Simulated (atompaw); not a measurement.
**Varying the PAW (atompaw) potential for uranium (U)**

Base potential:

- Element: uranium (U)
- Generator: atompaw 4.2.0.5
- Type: PAW
- Functional: PBE
- Relativity: scalar-relativistic
- Frozen core: [Xe] 4f14
- Valence charge: 24
- Reference configuration: 5d10 5f3 6s2 6p6 6d1 7s2 7p0
- Partial waves: 6s (bound): rc 2.15 bohr; 7s (bound): rc 2.75 bohr; 6p (bound): rc 2.25 bohr; 7p (bound, empty): rc 2.75 bohr; 5d (bound): rc 0.95 bohr; 6d (bound): rc 2.75 bohr; 5f (bound): rc 2.75 bohr; 5f channel at 1.25 Ry: rc 2.75 bohr
- Local potential: troulliermartins scheme with l = 4 at 0 Ry, radius 2.70 bohr
- Core correction: smooth core density matched at 2.10 bohr
- Augmentation charge: sinc compensation charge, radius 2.40 bohr; PAW radius 2.75 bohr; waves and projectors: custom polynom2 7 10 vanderbiltortho

Cutoffs, loose and tight: the cutoffs (Ry, on a coarse ladder) from which the occupation-weighted sum of valence levels, in a spherical-Bessel basis at the reference potential, stays within 10 and 1 mRy of its value at 400 Ry. They see the waves, projectors and local potential, not the compensation charge or the core. A dash means not determined.

Cutoffs are not given where the Bessel-basis levels miss the radial ones by over 6 mRy, ghosts where they miss by over 20 mRy; a channel whose overlap is not positive is not tested.

```tsv
change	outcome	bound ghosts
base	generated	not determined
all radii scaled by about 0.83 (s 1.78, p 1.86, d 0.78, f 2.28 bohr); local potential troulliermartins scheme with l = 4 at 0 Ry, radius 2.24 bohr; augmentation sinc compensation charge, radius 1.98 bohr; PAW radius 2.28 bohr; waves and projectors: custom polynom2 7 10 vanderbiltortho; core correction smooth core density matched at 1.74 bohr	generated, no UPF (negative core plus compensation charge)	not determined
all radii scaled by about 0.86 (s 1.84, p 1.92, d 0.82, f 2.36 bohr); local potential troulliermartins scheme with l = 4 at 0 Ry, radius 2.32 bohr; augmentation sinc compensation charge, radius 2.06 bohr; PAW radius 2.36 bohr; waves and projectors: custom polynom2 7 10 vanderbiltortho; core correction smooth core density matched at 1.80 bohr	generated, no UPF (negative core plus compensation charge)	not determined
all radii scaled by about 0.94 (s 2.02, p 2.12, d 0.90, f 2.58 bohr); local potential troulliermartins scheme with l = 4 at 0 Ry, radius 2.54 bohr; augmentation sinc compensation charge, radius 2.26 bohr; PAW radius 2.58 bohr; waves and projectors: custom polynom2 7 10 vanderbiltortho; core correction smooth core density matched at 1.98 bohr	generated	not determined
all radii scaled by about 1.06 (s 2.28, p 2.38, d 1.00, f 2.92 bohr); local potential troulliermartins scheme with l = 4 at 0 Ry, radius 2.86 bohr; augmentation sinc compensation charge, radius 2.54 bohr; PAW radius 2.92 bohr; waves and projectors: custom polynom2 7 10 vanderbiltortho; core correction smooth core density matched at 2.22 bohr	generated	not determined
all radii scaled by about 1.12 (s 2.40, p 2.52, d 1.06, f 3.08 bohr); local potential troulliermartins scheme with l = 4 at 0 Ry, radius 3.02 bohr; augmentation sinc compensation charge, radius 2.68 bohr; PAW radius 3.08 bohr; waves and projectors: custom polynom2 7 10 vanderbiltortho; core correction smooth core density matched at 2.34 bohr	generated	not determined
all radii scaled by about 1.16 (s 2.50, p 2.62, d 1.10, f 3.20 bohr); local potential troulliermartins scheme with l = 4 at 0 Ry, radius 3.14 bohr; augmentation sinc compensation charge, radius 2.78 bohr; PAW radius 3.20 bohr; waves and projectors: custom polynom2 7 10 vanderbiltortho; core correction smooth core density matched at 2.44 bohr	generated	not determined
all radii scaled by about 1.24 (s 2.66, p 2.78, d 1.18, f 3.40 bohr); local potential troulliermartins scheme with l = 4 at 0 Ry, radius 3.34 bohr; augmentation sinc compensation charge, radius 2.98 bohr; PAW radius 3.40 bohr; waves and projectors: custom polynom2 7 10 vanderbiltortho; core correction smooth core density matched at 2.60 bohr	generated	not determined
```

Q: What comes out with this change to the base: all radii scaled by about 0.76 (s 1.64, p 1.72, d 0.72, f 2.10 bohr); local potential troulliermartins scheme with l = 4 at 0 Ry, radius 2.06 bohr; augmentation sinc compensation charge, radius 1.84 bohr; PAW radius 2.10 bohr; waves and projectors: custom polynom2 7 10 vanderbiltortho; core correction smooth core density matched at 1.60 bohr?

A: outcome: failed: atompaw: The overlap operator has at least one negative eigenvalue!. Cause: the overlap operator built from these waves and projectors is not positive definite.

Q: What comes out with this change to the base: all radii scaled by about 1.30 (s 2.80, p 2.94, d 1.24, f 3.58 bohr); local potential troulliermartins scheme with l = 4 at 0 Ry, radius 3.52 bohr; augmentation sinc compensation charge, radius 3.14 bohr; PAW radius 3.58 bohr; waves and projectors: custom polynom2 7 10 vanderbiltortho; core correction smooth core density matched at 2.74 bohr?

A: outcome: generated; bound ghosts: none.

Reading the sweep of the scale of all radii (base = 1) (base included, trends over the rows without a ghost): The generation fails at 0.76.

Run times: 10 timed runs behind this (1 unconverged or failed) lasted 9.3 to 10 s of wall time each (median 10 s), on one thread (processor not recorded).
